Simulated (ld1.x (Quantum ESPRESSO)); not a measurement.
**Transferability test, PAW potential for Br**

```
Element                 : bromine
Generator               : ld1.x (Quantum ESPRESSO) 7.5
Type                    : PAW
Functional              : PBEsol
Relativity              : scalar-relativistic
Frozen core             : [Ar]
Valence charge          : 17
Reference configuration : 3d10 4s1.5 4p5.5
Partial waves           : 4s (bound): rcut 1.25, rcutus 1.55 bohr; 4s channel at -1 Ry: rcut 1.25, rcutus 1.55 bohr; 4p (bound): rcut 1.60, rcutus 2.00 bohr; 4p channel at 3.8 Ry: rcut 1.60, rcutus 2.00 bohr; 3d (bound): rcut 0.95, rcutus 1.25 bohr; 3d channel at -2.15 Ry: rcut 0.95, rcutus 1.25 bohr
Local potential         : all-electron potential smoothed inside 1.55 bohr (lloc = -2)
Core correction         : Bessel-smoothed model core inside 0.80 bohr
Augmentation charge     : BESSEL, radius 0.95 bohr
```

Energies are relative to the spin-unpolarised reference configuration 3d10 4s1.5 4p5.5; without spin polarisation the order of configurations can differ from experiment. Not all tests gave a result: test run stopped at test 7 of 7 (negative rho). The frozen-core shift is the all-electron ΔE with the core orbitals held at their reference shape minus the fully relaxed ΔE.

```json
{"valence configuration": "3d10 4s2 4p5", "charge": "0", "ΔE all-electron (eV)": "-6.164", "error AE − PS (meV)": "+0.5", "frozen-core shift (meV)": "0.0"}
{"valence configuration": "3d10 4s2 4p4", "charge": "+1", "ΔE all-electron (eV)": "6.390", "error AE − PS (meV)": "-0.8", "frozen-core shift (meV)": "+1.2"}
{"valence configuration": "3d10 4s2 4p3", "charge": "+2", "ΔE all-electron (eV)": "29.161", "error AE − PS (meV)": "-2.8", "frozen-core shift (meV)": "+4.3"}
{"valence configuration": "3d10 4s2 4p2", "charge": "+3", "ΔE all-electron (eV)": "63.170", "error AE − PS (meV)": "-8.4", "frozen-core shift (meV)": "+11"}
{"valence configuration": "3d10 4s1 4p6", "charge": "0", "ΔE all-electron (eV)": "6.212", "error AE − PS (meV)": "-0.4", "frozen-core shift (meV)": "+0.2"}
{"valence configuration": "3d10 4s2 4p4.5", "charge": "+0.5", "ΔE all-electron (eV)": "-1.090", "error AE − PS (meV)": "0.0", "frozen-core shift (meV)": "+0.4"}
```

The run behind this took 2.4 s of wall time on one thread (processor not recorded).
